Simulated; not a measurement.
Consider the ligand exchange at the Si–Br bond: `CO[Si]Br` + NH₃ → `CO[Si]N` + HBr.

Calculated with an electronic-structure code (gas phase, PBE0-D4/def2-TZVP geometries, no zero-point term in ΔE). CBS: MP2 limit from def2 TZ/QZ plus the TZ coupled-cluster correction, frozen cores. This one scheme is used for every species. Functionals use def2-TZVPP. For Br outer-core shells are correlated without core-valence functions, which leaves a few kJ/mol of doubt a bond. Scalar relativity is left out up to krypton. Each species was taken in one conformer, which may not be the lowest.

**Question.** Is it downhill or uphill in electronic energy at CCSD(T)/CBS, and by how much? (Estimate.)

**Answer.** Computed: Uphill: ΔE = +0.43 eV.

**Question.** What do these levels give: r2SCAN-D4, r2SCANh, r2SCAN0, CAM-B3LYP, RPA@PBE/def2-TZVPP, CCSD(T)/def2-SVP? (An estimate is asked.)

**Answer.** The program gave: r2SCAN-D4 0.44, r2SCANh 0.43, r2SCAN0 0.43, CAM-B3LYP 0.35, RPA@PBE/def2-TZVPP 0.34, CCSD(T)/def2-SVP 0.31 eV.

Largest T1 diagnostic among the species: 0.013.

From BLYP to BHLYP (50 % exact exchange), in def2-TZVPP and without D4, ΔE moves by −0.06 eV. At CCSD(T), def2-SVP lies −0.12 eV from the extrapolated value and def2-TZVPP −0.05 eV. Leaving LDA and LC-ωPBE aside and taking each functional with its dispersion term where it has one, the values, not all of them listed here, spread over 0.13 eV, from CAM-B3LYP-D4 to PBE-D4. LDA lies −0.10 eV from PBE without D4.

Wall-clock times of runs on species here (2 to 9 atoms): LC-wPBE/def2-TZVPP single point (3 runs), 0.55 to 1.2 s each; CAM-B3LYP-D4/def2-TZVPP single point (4 runs), 0.53 to 4.8 s each; r2SCAN-D4/def2-TZVPP single point (4 runs), 1.1 to 7.5 s each; PBE0-D4/def2-TZVP vibrational analysis (4 runs), 3.5 s to 2.3 min each. They ran on 2 to 4 threads of AMD EPYC 7R13 or Arm Neoverse V2 (where recorded). Some hosts were shared with other jobs. The program was a development build.
